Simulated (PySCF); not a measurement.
Gas-phase reaction: SiO(OH)₂ + H₂O + 2 C₃H₄ (cyclic) → Si(OH)₃OCH₃ + C₅H₆ (cyclopentadiene)

Method: PySCF energies (xtb for GFN2) plus ideal-gas RRHO corrections (1 bar). † marks an energy on the PBE0/def2-TZVP geometry and frequencies; other levels use their own. MP2 and CCSD(T) freeze the core. 6-31G* has spherical d functions here. All species are closed-shell singlets. B3LYP is the form with VWN-RPA correlation. No R ln 2 is added for the mirror-image form of Si(OH)₃OCH₃. SiO(OH)₂, Si(OH)₃OCH₃: computed as isolated molecules; such fragments, hydroxides, amides, oligomers or adducts are transient or little studied in the gas. MP2 isn't extrapolated to the basis-set limit; its ΔH°(298 K) is -687.5 kJ in def2-SVP and -683.4 kJ in def2-TZVPP. CCSD(T) isn't extrapolated to the basis-set limit. The harmonic model lacks anharmonicity and excited electronic states, which grow with temperature; levels with a mode under 35 cm⁻¹ are left out. Internal rotation in SiO(OH)₂, Si(OH)₃OCH₃ is treated as a harmonic vibration of one conformer, which makes the entropy rough. Warning, point group unlike the PBE0 one: C₅H₆ (cyclopentadiene) (GFN2-xTB).

```
level               ΔE electronic, kJ  ΔH°(298 K), kJ  ΔS°(298 K), J/K  ΔG°(2000 K), kJ
------------------  -----------------  --------------  ---------------  ---------------
B3LYP/6-31G*                     -731            -706             -317             -101
CCSD(T)/def2-SVP†                -716            -693             -314              -97
GFN2-xTB                         -617            -596             -308              -14
M06-2X/def2-TZVP†                -707            -683             -314              -88
MP2/def2-TZVPP†                  -707            -683             -314              -87
PBE/def2-SVP                     -701            -678             -314              -83
PBE/def2-TZVP†                   -669            -645             -314              -49
PBE0/def2-TZVP                   -711            -687             -314              -91
LDA/def2-TZVP†                   -767            -743             -314             -147
ωB97M-V/def2-TZVP†               -716            -692             -314              -96
```
ΔH° is lowest at LDA/def2-TZVP† and highest at GFN2-xTB. No reference value is set beside these.
